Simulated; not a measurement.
```yaml
crystal:
  periodic: [false, false, false]
  atoms:
    - {symbol: C, position_ang: [-0.575898, -0.951230, 1.131135]}
    - {symbol: C, position_ang: [0.029476, -0.854250, 0.450408]}
    - {symbol: C, position_ang: [0.135949, -0.155305, -0.018888]}
    - {symbol: C, position_ang: [0.246097, 0.511087, -0.500833]}
    - {symbol: Ga, position_ang: [0.410263, 1.370864, -1.251312]}
    - {symbol: H, position_ang: [-0.633238, -1.498885, 1.533764]}
    - {symbol: H, position_ang: [-1.191966, -0.568146, 1.060401]}
    - {symbol: H, position_ang: [0.542048, -1.551596, 0.433041]}
    - {symbol: H, position_ang: [-0.198847, 2.078675, -1.160688]}
    - {symbol: H, position_ang: [1.147476, 1.620473, -1.925687]}
basis:
  gaussian: {orbitals: "6-31G*"}
hamiltonian: {xc: {name: B3LYP}, dispersion: d3bjatm}
accuracy: high
output: {forces: true}
```

```sh
$ dft run in.yaml --threads 4 --pin off --events-out ev --progress --plain --max-ram 10444MiB
```

It prints (some lines left out):

```
Functional definition: B3LYP
2128 factors; integrals over basis functions are off by at most 4.1e-9 eV
mean field evaluation 1: about -56461.8732 eV, gradient 1.3e2 eV
mean field evaluation 2: about -56301.9753 eV, gradient 2.6e2 eV
mean field evaluation 4: about -56493.9464 eV, gradient 2.0e1 eV
mean field evaluation 8: about -56494.4772 eV, gradient 4.8e-1 eV
mean field evaluation 16: about -56494.7356 eV, gradient 3.5e-4 eV
mean field -56494.73562933 eV, -2076.1432408708 hartree, gradient 8.4e-8 eV, S^2 0.000000; 0 other end points of the search recorded, 0 dependent functions left out
reference -56494.73566817 eV, -2076.1432422981 hartree; 30, 30 occupied and 75, 75 virtual orbitals, 2128 factors
Total energy: -56495.12812289 eV, -2076.1576647428 hartree
Atom 0 at    -0.575898    -0.951230     1.131135 Å, force   -28.095917     8.876113    40.392874 eV/Å
Atom 1 at     0.029476    -0.854250     0.450408 Å, force    35.852135   -91.623630    11.499043 eV/Å
Atom 2 at     0.135949    -0.155305    -0.018888 Å, force     0.481357     5.457773    -2.804165 eV/Å
Atom 3 at     0.246097     0.511087    -0.500833 Å, force     5.786451    36.413083   -16.169635 eV/Å
Atom 4 at     0.410263     1.370864    -1.251312 Å, force    21.476837    31.715923   -46.295443 eV/Å
Atom 5 at    -0.633238    -1.498885     1.533764 Å, force    -4.470609   -42.168033    32.052570 eV/Å
Atom 6 at    -1.191966    -0.568146     1.060401 Å, force   -33.426401    21.806144    -0.835754 eV/Å
Atom 7 at     0.542048    -1.551596     0.433041 Å, force    10.787917   -12.169877    -1.471339 eV/Å
Atom 8 at    -0.198847     2.078675    -1.160688 Å, force   -29.450938    34.593062     3.161819 eV/Å
Atom 9 at     1.147476     1.620473    -1.925687 Å, force    21.059167     7.099441   -19.529969 eV/Å
Dipole moment:    -0.160257    -0.604170     0.432941 e Å
```

Q: What is wrong with this run?

A: The geometry is squeezed to about two thirds of its size. The calculation finished and met its thresholds. The result belongs to that input, not to the molecule as meant.

B3LYP here is the variant with VWN-RPA as its local correlation; programs differ in this.
